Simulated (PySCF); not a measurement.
## Cf(95+): ionisation energy

Cf(95+) [He] 2s1 [2s1/2^1, M_J = 1/2] → Cf(96+) 1s2, as a difference of total energies. Computed with PySCF 2.14 in an uncontracted even-tempered set (16 s from 100 bohr⁻², ratio 2.4; 13 p from 140 bohr⁻², ratio 2.4; 5 d from 420 bohr⁻², ratio 2.6; 4 f from 630 bohr⁻², ratio 2.6), with the two-component X2C-1e Hamiltonian. Correlated levels: nothing frozen; the 20 highest virtual spinors dropped. "Screened" scales the spin-orbit matrix elements by Boettger's factors to mimic the two-electron term; Breit and QED terms are absent.

| method | ionisation energy (eV) |
| --- | --- |
| GHF (screened spin-orbit) | 38516.8 |
| GMP2 (screened spin-orbit) | 38517.1 |

For this ion Breit and QED terms and the two-electron picture change, all absent here, outweigh the correlation shift from GHF to GMP2.

For comparison: 38443.5 ± 1 eV (theoretical estimate listed by NIST; NIST Atomic Spectra Database, ionization energies).
